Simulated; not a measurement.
**Molecular dynamics of ClFGeH2**

The input (input.yaml):

```yaml
crystal:
  periodic: [false, false, false]
  atoms:
    - { symbol: Ge, position_ang: [-0.263242, 0.043251, 0.343344] }
    - { symbol: H, position_ang: [0.974258, -0.067833, 1.413192] }
    - { symbol: F, position_ang: [1.769746, -0.006018, 0.361076] }
    - { symbol: H, position_ang: [-0.57554, 1.213648, -0.654993] }
    - { symbol: Cl, position_ang: [-0.904822, -1.72975, -0.754618] }
basis:
  gaussian: { orbitals: def2-SVP }
hamiltonian:
  xc: pbe
md:
  timestep: 0.5
  n_steps: 200
  ensemble: nve
  temperature: 100.0
  initial_velocities: maxwell_boltzmann
  seed: 11924
```

Launched with:

```bash
$ dft run input.yaml --threads 1 --pin off --max-ram 2048MiB --backend cpu --events-out ev --progress --plain --runs-dir out
```

It starts at the highest image of a converged band, a first-order saddle point between two minima.

Output, in part (one step line in 3, the closing report, with atoms numbered from 0):

```
md step     0: t =     0.00 fs  T =   100.0 K  F+E_penalty+E_count = -71760.41486345 eV  E_kin = 0.038778 eV  conserved = -71760.37608545 eV  (25 SCF iters)
md step     3: t =     1.50 fs  T =    87.1 K  F+E_penalty+E_count = -71760.40983337 eV  E_kin = 0.033794 eV  conserved = -71760.37603943 eV  (30 SCF iters)
md step     6: t =     3.00 fs  T =    60.4 K  F+E_penalty+E_count = -71760.39938995 eV  E_kin = 0.023423 eV  conserved = -71760.37596724 eV  (31 SCF iters)
md step     9: t =     4.50 fs  T =    44.4 K  F+E_penalty+E_count = -71760.39313855 eV  E_kin = 0.017204 eV  conserved = -71760.37593412 eV  (23 SCF iters)
md step    12: t =     6.00 fs  T =    50.6 K  F+E_penalty+E_count = -71760.39556731 eV  E_kin = 0.019603 eV  conserved = -71760.37596473 eV  (23 SCF iters)
md step    15: t =     7.50 fs  T =    68.4 K  F+E_penalty+E_count = -71760.40257254 eV  E_kin = 0.026540 eV  conserved = -71760.37603295 eV  (30 SCF iters)
md step    18: t =     9.00 fs  T =    75.1 K  F+E_penalty+E_count = -71760.40519903 eV  E_kin = 0.029129 eV  conserved = -71760.37607019 eV  (27 SCF iters)
md step    21: t =    10.50 fs  T =    60.1 K  F+E_penalty+E_count = -71760.39931891 eV  E_kin = 0.023309 eV  conserved = -71760.37600988 eV  (29 SCF iters)
md step    24: t =    12.00 fs  T =    45.3 K  F+E_penalty+E_count = -71760.39346347 eV  E_kin = 0.017565 eV  conserved = -71760.37589857 eV  (29 SCF iters)
md step    27: t =    13.50 fs  T =    67.5 K  F+E_penalty+E_count = -71760.40204494 eV  E_kin = 0.026172 eV  conserved = -71760.37587269 eV  (29 SCF iters)
md step    30: t =    15.00 fs  T =   136.3 K  F+E_penalty+E_count = -71760.42877681 eV  E_kin = 0.052841 eV  conserved = -71760.37593554 eV  (28 SCF iters)
md step    33: t =    16.50 fs  T =   233.6 K  F+E_penalty+E_count = -71760.46651207 eV  E_kin = 0.090573 eV  conserved = -71760.37593902 eV  (28 SCF iters)
md step    36: t =    18.00 fs  T =   359.7 K  F+E_penalty+E_count = -71760.51531701 eV  E_kin = 0.139498 eV  conserved = -71760.37581853 eV  (27 SCF iters)
md step    39: t =    19.50 fs  T =   558.0 K  F+E_penalty+E_count = -71760.59200602 eV  E_kin = 0.216368 eV  conserved = -71760.37563804 eV  (29 SCF iters)
md step    42: t =    21.00 fs  T =   894.8 K  F+E_penalty+E_count = -71760.72249973 eV  E_kin = 0.346996 eV  conserved = -71760.37550389 eV  (27 SCF iters)
md step    45: t =    22.50 fs  T =  1423.7 K  F+E_penalty+E_count = -71760.92761377 eV  E_kin = 0.552086 eV  conserved = -71760.37552813 eV  (24 SCF iters)
md step    48: t =    24.00 fs  T =  2147.2 K  F+E_penalty+E_count = -71761.20845849 eV  E_kin = 0.832626 eV  conserved = -71760.37583229 eV  (24 SCF iters)
md step    51: t =    25.50 fs  T =  2983.5 K  F+E_penalty+E_count = -71761.53335480 eV  E_kin = 1.156925 eV  conserved = -71760.37642937 eV  (24 SCF iters)
md step    54: t =    27.00 fs  T =  3772.9 K  F+E_penalty+E_count = -71761.84009821 eV  E_kin = 1.463073 eV  conserved = -71760.37702477 eV  (24 SCF iters)
md step    57: t =    28.50 fs  T =  4362.5 K  F+E_penalty+E_count = -71762.06904295 eV  E_kin = 1.691709 eV  conserved = -71760.37733351 eV  (24 SCF iters)
md step    60: t =    30.00 fs  T =  4679.1 K  F+E_penalty+E_count = -71762.19189687 eV  E_kin = 1.814479 eV  conserved = -71760.37741742 eV  (25 SCF iters)
md step    63: t =    31.50 fs  T =  4714.2 K  F+E_penalty+E_count = -71762.20540862 eV  E_kin = 1.828064 eV  conserved = -71760.37734435 eV  (24 SCF iters)
md step    66: t =    33.00 fs  T =  4504.4 K  F+E_penalty+E_count = -71762.12382070 eV  E_kin = 1.746705 eV  conserved = -71760.37711535 eV  (24 SCF iters)
md step    69: t =    34.50 fs  T =  4130.3 K  F+E_penalty+E_count = -71761.97847220 eV  E_kin = 1.601633 eV  conserved = -71760.37683969 eV  (24 SCF iters)
md step    72: t =    36.00 fs  T =  3684.8 K  F+E_penalty+E_count = -71761.80554754 eV  E_kin = 1.428896 eV  conserved = -71760.37665149 eV  (24 SCF iters)
md step    75: t =    37.50 fs  T =  3231.0 K  F+E_penalty+E_count = -71761.62950059 eV  E_kin = 1.252900 eV  conserved = -71760.37660083 eV  (25 SCF iters)
md step    78: t =    39.00 fs  T =  2782.2 K  F+E_penalty+E_count = -71761.45555040 eV  E_kin = 1.078884 eV  conserved = -71760.37666625 eV  (24 SCF iters)
md step    81: t =    40.50 fs  T =  2312.4 K  F+E_penalty+E_count = -71761.27345628 eV  E_kin = 0.896722 eV  conserved = -71760.37673453 eV  (25 SCF iters)
md step    84: t =    42.00 fs  T =  1802.4 K  F+E_penalty+E_count = -71761.07548795 eV  E_kin = 0.698925 eV  conserved = -71760.37656311 eV  (24 SCF iters)
md step    87: t =    43.50 fs  T =  1322.4 K  F+E_penalty+E_count = -71760.88881775 eV  E_kin = 0.512811 eV  conserved = -71760.37600725 eV  (24 SCF iters)
md step    90: t =    45.00 fs  T =  1065.7 K  F+E_penalty+E_count = -71760.78879577 eV  E_kin = 0.413267 eV  conserved = -71760.37552845 eV  (24 SCF iters)
md step    93: t =    46.50 fs  T =  1184.9 K  F+E_penalty+E_count = -71760.83531979 eV  E_kin = 0.459466 eV  conserved = -71760.37585341 eV  (24 SCF iters)
md step    96: t =    48.00 fs  T =  1576.4 K  F+E_penalty+E_count = -71760.98788483 eV  E_kin = 0.611306 eV  conserved = -71760.37657877 eV  (24 SCF iters)
md step    99: t =    49.50 fs  T =  2002.2 K  F+E_penalty+E_count = -71761.15325907 eV  E_kin = 0.776422 eV  conserved = -71760.37683731 eV  (24 SCF iters)
md step   102: t =    51.00 fs  T =  2359.5 K  F+E_penalty+E_count = -71761.29165135 eV  E_kin = 0.914974 eV  conserved = -71760.37667726 eV  (25 SCF iters)
md step   105: t =    52.50 fs  T =  2692.0 K  F+E_penalty+E_count = -71761.42039121 eV  E_kin = 1.043885 eV  conserved = -71760.37650604 eV  (24 SCF iters)
md step   108: t =    54.00 fs  T =  3058.7 K  F+E_penalty+E_count = -71761.56262758 eV  E_kin = 1.186109 eV  conserved = -71760.37651900 eV  (24 SCF iters)
md step   111: t =    55.50 fs  T =  3457.8 K  F+E_penalty+E_count = -71761.71761200 eV  E_kin = 1.340882 eV  conserved = -71760.37672984 eV  (24 SCF iters)
md step   114: t =    57.00 fs  T =  3819.9 K  F+E_penalty+E_count = -71761.85828830 eV  E_kin = 1.481295 eV  conserved = -71760.37699363 eV  (24 SCF iters)
md step   117: t =    58.50 fs  T =  4064.7 K  F+E_penalty+E_count = -71761.95318703 eV  E_kin = 1.576192 eV  conserved = -71760.37699540 eV  (24 SCF iters)
md step   120: t =    60.00 fs  T =  4191.7 K  F+E_penalty+E_count = -71762.00223267 eV  E_kin = 1.625446 eV  conserved = -71760.37678645 eV  (24 SCF iters)
md step   123: t =    61.50 fs  T =  4241.8 K  F+E_penalty+E_count = -71762.02185441 eV  E_kin = 1.644895 eV  conserved = -71760.37695923 eV  (25 SCF iters)
md step   126: t =    63.00 fs  T =  4135.4 K  F+E_penalty+E_count = -71761.98086262 eV  E_kin = 1.603618 eV  conserved = -71760.37724429 eV  (24 SCF iters)
md step   129: t =    64.50 fs  T =  3760.6 K  F+E_penalty+E_count = -71761.83526885 eV  E_kin = 1.458271 eV  conserved = -71760.37699804 eV  (24 SCF iters)
md step   132: t =    66.00 fs  T =  3172.1 K  F+E_penalty+E_count = -71761.60654552 eV  E_kin = 1.230071 eV  conserved = -71760.37647499 eV  (24 SCF iters)
md step   135: t =    67.50 fs  T =  2537.2 K  F+E_penalty+E_count = -71761.35994411 eV  E_kin = 0.983879 eV  conserved = -71760.37606519 eV  (24 SCF iters)
md step   138: t =    69.00 fs  T =  2002.6 K  F+E_penalty+E_count = -71761.15241727 eV  E_kin = 0.776560 eV  conserved = -71760.37585732 eV  (24 SCF iters)
md step   141: t =    70.50 fs  T =  1644.7 K  F+E_penalty+E_count = -71761.01362925 eV  E_kin = 0.637785 eV  conserved = -71760.37584453 eV  (25 SCF iters)
md step   144: t =    72.00 fs  T =  1465.3 K  F+E_penalty+E_count = -71760.94419948 eV  E_kin = 0.568195 eV  conserved = -71760.37600425 eV  (26 SCF iters)
md step   147: t =    73.50 fs  T =  1400.9 K  F+E_penalty+E_count = -71760.91948959 eV  E_kin = 0.543254 eV  conserved = -71760.37623588 eV  (25 SCF iters)
md step   150: t =    75.00 fs  T =  1364.2 K  F+E_penalty+E_count = -71760.90531578 eV  E_kin = 0.529013 eV  conserved = -71760.37630286 eV  (25 SCF iters)
md step   153: t =    76.50 fs  T =  1325.1 K  F+E_penalty+E_count = -71760.88987985 eV  E_kin = 0.513840 eV  conserved = -71760.37604032 eV  (25 SCF iters)
md step   156: t =    78.00 fs  T =  1359.0 K  F+E_penalty+E_count = -71760.90276630 eV  E_kin = 0.526998 eV  conserved = -71760.37576878 eV  (24 SCF iters)
md step   159: t =    79.50 fs  T =  1545.2 K  F+E_penalty+E_count = -71760.97515430 eV  E_kin = 0.599198 eV  conserved = -71760.37595633 eV  (24 SCF iters)
md step   162: t =    81.00 fs  T =  1826.9 K  F+E_penalty+E_count = -71761.08486616 eV  E_kin = 0.708446 eV  conserved = -71760.37641990 eV  (24 SCF iters)
md step   165: t =    82.50 fs  T =  2063.2 K  F+E_penalty+E_count = -71761.17672442 eV  E_kin = 0.800079 eV  conserved = -71760.37664503 eV  (24 SCF iters)
md step   168: t =    84.00 fs  T =  2188.0 K  F+E_penalty+E_count = -71761.22496122 eV  E_kin = 0.848452 eV  conserved = -71760.37650916 eV  (24 SCF iters)
md step   171: t =    85.50 fs  T =  2256.2 K  F+E_penalty+E_count = -71761.25114999 eV  E_kin = 0.874913 eV  conserved = -71760.37623745 eV  (26 SCF iters)
md step   174: t =    87.00 fs  T =  2371.7 K  F+E_penalty+E_count = -71761.29573849 eV  E_kin = 0.919683 eV  conserved = -71760.37605569 eV  (25 SCF iters)
md step   177: t =    88.50 fs  T =  2606.7 K  F+E_penalty+E_count = -71761.38690084 eV  E_kin = 1.010841 eV  conserved = -71760.37605954 eV  (24 SCF iters)
md step   180: t =    90.00 fs  T =  2966.3 K  F+E_penalty+E_count = -71761.52651470 eV  E_kin = 1.150279 eV  conserved = -71760.37623595 eV  (24 SCF iters)
md step   183: t =    91.50 fs  T =  3392.4 K  F+E_penalty+E_count = -71761.69198791 eV  E_kin = 1.315508 eV  conserved = -71760.37648022 eV  (24 SCF iters)
md step   186: t =    93.00 fs  T =  3798.6 K  F+E_penalty+E_count = -71761.84973893 eV  E_kin = 1.473020 eV  conserved = -71760.37671890 eV  (24 SCF iters)
md step   189: t =    94.50 fs  T =  4091.3 K  F+E_penalty+E_count = -71761.96357090 eV  E_kin = 1.586507 eV  conserved = -71760.37706346 eV  (24 SCF iters)
md step   192: t =    96.00 fs  T =  4156.6 K  F+E_penalty+E_count = -71761.98920909 eV  E_kin = 1.611861 eV  conserved = -71760.37734760 eV  (24 SCF iters)
md step   195: t =    97.50 fs  T =  3929.2 K  F+E_penalty+E_count = -71761.90086238 eV  E_kin = 1.523666 eV  conserved = -71760.37719655 eV  (24 SCF iters)
md step   198: t =    99.00 fs  T =  3486.1 K  F+E_penalty+E_count = -71761.72868340 eV  E_kin = 1.351842 eV  conserved = -71760.37684095 eV  (24 SCF iters)
md step   200: t =   100.00 fs  T =  3143.9 K  F+E_penalty+E_count = -71761.59578228 eV  E_kin = 1.219155 eV  conserved = -71760.37662744 eV  (25 SCF iters)
Total energy: -71761.59581064 eV, -2637.1900042844 hartree
Atom 0 at    -0.179694     0.075675     0.377239 Å, force    -6.181116     0.601967    -1.930700 eV/Å
Atom 1 at    -0.865322    -0.531996     1.585662 Å, force     0.125590     0.693845     0.993332 eV/Å
Atom 2 at     1.404153    -0.121082     0.196564 Å, force     5.941072    -0.278367    -0.017296 eV/Å
Atom 3 at    -0.565447     1.453181    -0.526475 Å, force     0.269920    -1.279775     1.280381 eV/Å
Atom 4 at    -0.828045    -1.728128    -0.744454 Å, force    -0.155465     0.262331    -0.325717 eV/Å
Dipole moment:    -0.114785     0.478362     0.375061 e Å
```

All steps were run. The conserved energy stayed within 0.27 meV per atom of its start (net change -0.11 meV per atom), so the integration is sound. The kinetic energy rose, since the run started high on the potential surface and went downhill. A run of 0.1 ps of so small a system gives no equilibrium averages. The orbitals stay closed-shell, which can raise the energy where a bond breaks towards radicals; this wasn't checked here.

Between its relaxed ends the band would form H2–F3 and break Ge1–H2, Ge1–F3. These pairs go: H2–F3 1.32 → 2.69 Å, Ge1–H2 1.64 → 1.52 Å, Ge1–F3 2.03 → 1.61 Å. In the last frame they stand as before the step (other bonds may differ from the relaxed reactants and products). It ends as one piece, ClFGeH2. Pairs count as bonded within 1.25 times the sum of covalent radii (0.12 Å more for H–H).

Last frame:

```xyz
5
Properties=species:S:1:pos:R:3
Ge -0.180 0.076 0.377
H -0.865 -0.532 1.586
F 1.404 -0.121 0.197
H -0.565 1.453 -0.526
Cl -0.828 -1.728 -0.745
```

Run time: 5.1 min on 1 thread of Arm Neoverse V1, on a shared host, peak memory 0.12 GiB.
